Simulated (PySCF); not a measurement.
A species of formula C5H7ClO has this rotational fingerprint, computed with PBE0/def2-SVPD in PySCF (dipole) on a GFN2-xTB geometry, gas phase:

* Rotational constants: A = 5007, B = 1169, C = 959.1 MHz
* Dipole components: |μa| = 1.30 D, |μb| = 2.50 D, |μc| = 0.00 D
* Inertial defect: -6.31 u·Å²
* κ: -0.90

Question: Which structure is it? (One computed conformer of each.)
A. `[CH3:1][CH2:2]/[CH:3]=[CH:4]\[C:5](=[O:6])[Cl:7]` with C1–C2–C3–C4 179°, C3–C4–C5–O6 1°
B. `[CH3:1][CH:2]([CH3:3])[C:4]([Cl:5])=[C:6]=[O:7]` with C1–C2–C4–Cl5 61°
C. `[CH3:1][C:2]([CH3:3])([Cl:4])[CH:5]=[C:6]=[O:7]` with C1–C2–C5–C6 -19°
D. `[CH3:1][C:2](=[O:3])/[C:4]([CH3:5])=[CH:6]/[Cl:7]` with C1–C2–C4–C5 -178°
E. `[CH3:1][C@@H:2]1[CH2:3][C@@H:4]1[C:5](=[O:6])[Cl:7]` with C3–C4–C5–O6 -24°
F. `[CH2:1]=[C:2]([CH2:3][Cl:4])[C:5]([CH3:6])=[O:7]` with C1–C2–C3–Cl4 0°, C1–C2–C5–C6 0°

Answer: F. It is C=C(CCl)C(C)=O, an asymmetric top, point group Cs. The candidates at the same level (rigid rotor, commonest isotopes):

| SMILES | A (MHz) | B (MHz) | C (MHz) | μa (D) | μb (D) | μc (D) | Δ (u·Å²) | point group | rotor |
| --- | --- | --- | --- | --- | --- | --- | --- | --- | --- |
| CC(=O)/C(C)=C/Cl | 4442 | 1223 | 970.8 | 1.10 | 1.99 | 0.06 | -6.35 | near Cs | asymmetric top |
| C=C(CCl)C(C)=O | 5007 | 1169 | 959.1 | 1.30 | 2.50 | 0.00 | -6.31 | Cs | asymmetric top |
| CC/C=C\C(=O)Cl | 7469 | 933.3 | 838.2 | 3.03 | 2.05 | 0.01 | -6.23 | – | near-prolate asymmetric top |
| CC(C)C(Cl)=C=O | 2532 | 1671 | 1283 | 1.92 | 0.97 | 0.01 | -108.10 | – | asymmetric top |
| C[C@@H]1C[C@@H]1C(=O)Cl | 4222 | 1344 | 1254 | 2.72 | 2.06 | 0.72 | -92.89 | C1 | near-prolate asymmetric top |
| CC(C)(Cl)C=C=O | 3314 | 1412 | 1271 | 0.26 | 2.26 | 0.44 | -112.75 | C1 | asymmetric top |

`CC(C)C(Cl)=C=O` has A 49 % too low; `CC(C)(Cl)C=C=O` has A 34 % too low; `CC/C=C\C(=O)Cl` has A 49 % too high; `CC(=O)/C(C)=C/Cl` has A 11 % too low; `C[C@@H]1C[C@@H]1C(=O)Cl` has C 31 % too high. In the right answer the mirror of this Cs structure is the ab plane, so μc vanishes by symmetry. No structure here is proved a minimum.

Timing: 6 timed runs behind this (TDDFT PBE0/def2-SVPD; inputs of 14 atoms) took 25 to 63 s of wall time each (median 31 s), on one thread of various Arm Neoverse and Intel Xeon processors (where recorded). Some hosts were shared with other jobs.
